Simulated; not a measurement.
Reactions of `C[O][Al]([OH])[CH2]Cl`.

Computed with an electronic-structure code on PBE0-D4/def2-TZVP structures; ΔE is electronic, products minus reactants. CBS: MP2 limit from def2 TZ/QZ plus the TZ coupled-cluster correction, frozen cores. This one scheme is used for every species. For Br outer-core shells are correlated without core-valence functions, which leaves a few kJ/mol of doubt a bond. Scalar relativity is left out up to krypton. Each species was taken in one conformer, which may not be the lowest. Close contacts that the SMILES don't draw, and that count in the energies: Cl···Al 2.59 Å in `[OH][Al]([F])[CH2]Cl`; Cl···Al 2.55 Å in `C[O][AlH][CH2]Cl`.

Question: Order these by ΔE at CCSD(T)/CBS, lowest first. (An estimate is asked.)
A. `C[O][Al]([OH])[CH2]Cl` + H–F → `C[O][Al]([OH])[F]` + `CCl`
B. `C[O][Al]([OH])[CH2]Cl` + HCl → `C[O][Al]([OH])[Cl]` + `CCl`
C. `C[O][Al]([OH])[CH2]Cl` + H₂O → `C[O][Al]([OH])[OH]` + `CCl`
D. `C[O][Al]([OH])[CH2]Cl` + `[SiH3]O[SiH2]Br` → `C[O][AlH][CH2]Cl` + `O[SiH](Br)O[SiH3]`
E. `C[O][Al]([OH])[CH2]Cl` + `CBF` → `[OH][Al]([F])[CH2]Cl` + `CBOC`

Answer: A (-181.8 kJ/mol), B (-164.0 kJ/mol), C (-134.5 kJ/mol), E (-56.8 kJ/mol), D (+19.3 kJ/mol).

Largest T1 diagnostic: 0.012, for `CBOC`.

Wall-clock times of runs on species here: PBE0-D4/def2-TZVP vibrational analysis (12 runs), 0.8 s to 4 min each. They ran on 2 to 4 threads of various AMD EPYC, Arm Neoverse and Intel Xeon processors (where recorded), plus one NVIDIA H100 GPU for one of the runs. Some shared hosts and GPUs; development build.
